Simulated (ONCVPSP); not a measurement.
# Scattering properties, ONCV potential for Cd

```
Element                 : Cd (Z = 48)
Generator               : ONCVPSP 4.0.1
Type                    : optimised norm-conserving Vanderbilt (ONCV)
Functional              : PBE
Relativity              : non-relativistic
Frozen core             : [Ar] 3d10 4s2
Valence charge          : 18
Reference configuration : 4p6 4d10 5s1.75 5p0.25
Partial waves           : 5s: rc 2.65 bohr, ncon 3, nbas 6, qcut 3 1/bohr, 2 projectors, debl 0.4 Ha; 4p+5p: rc 1.80 bohr, ncon 4, nbas 9, qcut 8 1/bohr, 2 projectors; 4d: rc 1.85 bohr, ncon 4, nbas 9, qcut 9.2 1/bohr, 3 projectors, debl 3.5 Ha
Local potential         : polynomial inside 1.65 bohr (lpopt 5, dvloc0 6 Ha)
Core correction         : Teter function fitted to the true core (icmod 2), fcfact 0.45
```

The phase is arctan(r·R′/R) of the radial function R(r), unwrapped; energies in Ha, scanned from -4 to 5 Ha. A pole is an energy at which the radial function vanishes at the test radius. The pseudo phase is shifted by a multiple of π to meet the all-electron one at the reference energy, and phase errors are pseudo minus all-electron; the curves can meet again beyond the range given. Levels narrower than the energy grid can be missing from the lists of poles.

**Question.** For each channel, where are the poles, and over which energies does the pseudopotential scatter like the atom?

**Answer.**

```json
{"channel": "s", "radius (bohr)": "2.69", "reference energy (Ha)": "-0.21", "poles, all-electron": "-3.61, 0.69, 4.81", "poles, pseudo": "0.69, 3.23", "unbroken range about the reference energy with phases within 0.05 rad": "-3.6 to 1.9", "phase error 1 Ha above the reference energy (rad)": "-0.000"}
{"channel": "p", "radius (bohr)": "1.83", "reference energy (Ha)": "-0.06", "poles, all-electron": "-2.23, 4.80", "poles, pseudo": "-2.23, 4.84", "unbroken range about the reference energy with phases within 0.05 rad": "the whole range", "phase error 1 Ha above the reference energy (rad)": "+0.001"}
{"channel": "d", "radius (bohr)": "1.88", "reference energy (Ha)": "-0.48", "poles, all-electron": "-0.05", "poles, pseudo": "-0.05", "unbroken range about the reference energy with phases within 0.05 rad": "the whole range", "phase error 1 Ha above the reference energy (rad)": "+0.000"}
```

Phases in the p channel:

```csv
E (Ha),all-electron,pseudo
-3.98,1.265,1.265
-3.50,1.199,1.199
-3.02,1.007,1.008
-2.54,-0.956,-0.956
-2.06,-1.665,-1.665
-1.58,-1.802,-1.802
-1.10,-1.901,-1.901
-0.62,-2.021,-2.021
-0.14,-2.213,-2.213
0.34,-2.598,-2.598
0.82,-3.323,-3.322
1.30,-3.965,-3.964
1.78,-4.277,-4.276
2.26,-4.434,-4.433
2.74,-4.527,-4.526
3.22,-4.590,-4.588
3.70,-4.636,-4.634
4.18,-4.672,-4.670
4.66,-4.704,-4.702
```

Time and hardware: the ONCVPSP run behind this needed 3.7 s of wall time on one thread (processor not recorded).
